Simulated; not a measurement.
The gradient vanishes at this geometry of isotetrasilane.

```xyz
14

Si    -2.3109     1.1272     0.0000
Si     0.1046     0.5934     0.0000
Si     2.5569     0.2684     0.0000
Si    -0.3238    -1.8360     0.0000
H     -3.7880     1.5032     0.0000
H     -1.8654     2.5838     0.0000
H     -2.6914    -0.4062     0.0000
H      0.3658     2.0728     0.0000
H      4.0734     0.1156     0.0000
H      2.6371     1.7894     0.0000
H      2.3892    -1.3028     0.0000
H     -0.5855    -3.3206     0.0000
H      1.2141    -1.8576     0.0000
H     -1.7762    -1.3305     0.0000
```
Charge 0, spin multiplicity 1.

Q: Is this stationary point a minimum or a saddle point for PBE0/def2-TZVP, restricted as run? Give the evidence from the Hessian.

A: Saddle of order 5, 2521i, 1154i, 663i, 316i, 216i cm⁻¹ (imaginary values below 40 cm⁻¹ count as noise). Vibrational wavenumbers (cm⁻¹): 2521i, 1154i, 663i, 316i, 216i, 10i (the lowest ones). The 2521i mode moves mainly H7, H11, H6, H10, H5. Stepping along it and relaxing lowers the energy by 230.7 kcal/mol: the bonds are kept (that point against this one: Si–Si 2.34 against 2.47 Å; H–Si 1.49 against 1.50 Å and longer; sorted bond angles differing by up to 69°), and the point group is then C3v (minimum). At the first point: An imaginary wavenumber larger in size than the Si–H stretches is unusual for an out-of-plane bend; it may come from a determinant near an instability or a crossing of states. So large a drop along so stiff a mode may mean that the electronic configuration changes on the way.
